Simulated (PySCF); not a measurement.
**Computed properties of imidazole (C₃H₄N₂), SMILES c1c[nH]cn1**

C3H4N2, SMILES [nH]1cncc1. Coordinates come from a PBE0-D3(BJ)/def2-SVP optimisation. One conformer was computed; it need not be the lowest. All values are computed for the isolated molecule unless a solvent is named; none is compared with measurement here.

**Structure.** The optimised structure has Cs symmetry. All 21 harmonic modes at PBE0-D3(BJ)/def2-SVP (PySCF) are real, so it is a minimum. With heavy atoms numbered as in [cH:1]1[cH:2][nH:3][cH:4][n:5]1, the shortest bond between them is C4–N5 at 1.309 Å and the longest C1–C2 at 1.375 Å.

**Vibrations.** The strongest infrared lines (harmonic, unscaled, degenerate partners summed) lie at 579 cm⁻¹ (92 km/mol, H 61 %, N 33 %), 3693 cm⁻¹ (77 km/mol, H 93 %), 1108 cm⁻¹ (36 km/mol, H 71 %, C 19 %, N 10 %). The softest mode is at 579 cm⁻¹ and the zero-point energy is 45.3 kcal/mol.

**Electronic structure.** ωB97X/def2-TZVP (PySCF) places the frontier levels at -8.94 and 2.85 eV, a gap of 11.79 eV, and gives a dipole moment of 3.86 D and a mean polarisability of 44.7 bohr³.

**Excitations.** TDDFT-B3LYP/def2-SVPD (PySCF) has S1 at 5.82 eV (213 nm, f = 0.000, dark); the most intense of the 10 singlets computed lies at 6.52 eV (f = 0.14). T1 (TDA) is at 4.53 eV. No vertical singlet excitation falls in the visible range (under 3.1 eV).

**NMR.** GIAO shifts at KT2/pcSseg-1 (PySCF) (non-relativistic, atoms alike by connectivity averaged): ¹³C from 110.3 to 127.1 ppm against TMS; ¹H from 7.1 to 8.3 ppm against TMS.
